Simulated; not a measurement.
Isolated molecules relaxed with PBE0-D4/def2-TZVP; ΔE leaves out vibrations. CCSD(T)/CBS is the MP2 limit (def2-TZVPP, def2-QZVPP) plus CCSD(T) − MP2 in def2-TZVPP, frozen cores. This one scheme is used for every species. DFT in def2-TZVPP. B3LYP here is the variant with VWN-RPA as its local correlation; programs differ in this. Each species was taken in one conformer, which may not be the lowest. Close contacts that the SMILES don't draw, and that count in the energies: O···B 1.65 Å in `BC(O)OC`.

Reaction (ligand exchange at a B–C bond): `BC(O)OC` + `[OH][Al]([OH])[F]` → `B[O][Al]([OH])[F]` + `COCO`

Task: Is it downhill or uphill in electronic energy at CCSD(T)/CBS, and by how much? (Best estimate.)

Result: The calculation gave: Downhill: ΔE = -143.4 kJ/mol.

Task: What do these levels give: PBE-D4, PBE0, B3LYP, HF/def2-TZVPP, MP2/def2-TZVPP, HF/def2-QZVPP? (Best estimate.)

Result: The calculation gave: PBE-D4 -121.2, PBE0 -136.9, B3LYP -151.2, HF/def2-TZVPP -198.0, MP2/def2-TZVPP -140.2, HF/def2-QZVPP -199.5 kJ/mol.

Largest T1 diagnostic among the species: 0.013.

From PBE to PBE0 (25 % exact exchange), in def2-TZVPP and without D4, ΔE moves by −14.2 kJ/mol. In def2-TZVPP, CCSD(T) changes the Hartree–Fock value by +54.9 kJ/mol (the triples alone add +8.9 kJ/mol) and MP2 changes it by +57.8 kJ/mol.

Wall times of runs on species here (6 to 12 atoms): PBE-D4/def2-TZVPP single point (4 runs), 2.2 to 3 s each; PBE0-D4/def2-TZVP vibrational analysis (3 runs), 79 s to 2.4 min each. They ran on 2 to 4 threads of AMD EPYC 7R13 or Arm Neoverse V1 (where recorded). Some hosts were shared, and the program was a development build.
